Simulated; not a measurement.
Ionisation ladder of hafnium, from Hf66+ to Hf71+. Each ion is in the ground configuration listed by NIST, and IE = E(next ion) - E(this ion), with E = 0 for the bare nucleus. All-electron calculation, scalar-relativistic Kohn-Sham, PBE, spin-unpolarised, spherical densities, point nucleus. Program: a radial shooting solver on a logarithmic mesh with Libxc functionals.

Hf66+: configuration [He] 2s2 2p2; E (hartree) -8120.8566; IE, Delta-SCF (eV) 16409.7; -e(HOMO) (eV) 16245.2; HOMO 2p; <r> HOMO (bohr) 0.0686; IE, NIST (eV) 17280; kind theory; error (eV) -870.3
Hf67+: configuration [He] 2s2 2p1; E (hartree) -7517.8121; IE, Delta-SCF (eV) 16748.6; -e(HOMO) (eV) 16583.9; HOMO 2p; <r> HOMO (bohr) 0.0682; IE, NIST (eV) 17680; kind theory; error (eV) -931.4
Hf68+: configuration [He] 2s2; E (hartree) -6902.3123; IE, Delta-SCF (eV) 18243.9; -e(HOMO) (eV) 18101.8; HOMO 2s; <r> HOMO (bohr) 0.0769; IE, NIST (eV) 18180; kind theory; error (eV) +63.9
Hf69+: configuration [He] 2s1; E (hartree) -6231.8601; IE, Delta-SCF (eV) 18528.4; -e(HOMO) (eV) 18390.4; HOMO 2s; <r> HOMO (bohr) 0.0766; IE, NIST (eV) 18502.3; kind theory; error (eV) +26.1
Hf70+: configuration [He]; E (hartree) -5550.9545; IE, Delta-SCF (eV) 74953; -e(HOMO) (eV) 74341; HOMO 1s; <r> HOMO (bohr) 0.0189; IE, NIST (eV) 74565.9; kind theory; error (eV) +387.0
Hf71+: configuration 1s1; E (hartree) -2796.4867; IE, Delta-SCF (eV) 76096; -e(HOMO) (eV) 75556; HOMO 1s; <r> HOMO (bohr) 0.0188; IE, NIST (eV) 76077.7; kind theory; error (eV) +18.6

Reference values: NIST Atomic Spectra Database (exp. = measured, semi-emp. = semi-empirical, theory = theoretical value adopted there). The ionisation energy per charge of the ion left behind rises most, in proportion, at Hf70+ ([He]), from 264.69 to 1055.7 eV. Spin polarisation and multiplet splitting are left out, so open shells lie too high by an amount that depends on their filling. Spin-orbit splitting is averaged out at the scalar-relativistic level. Nuclear size, the Breit interaction and QED, all absent here, shift the 1s and 2s values of heavy ions.

Beside tabulated values, note that spin-unpolarised runs miss the spin-polarisation part of the exchange energy of open shells.

Timing: 6 timed runs behind this took 0.02 to 0.04 s of wall time each (median 0.03 s), on one thread (processor not recorded).
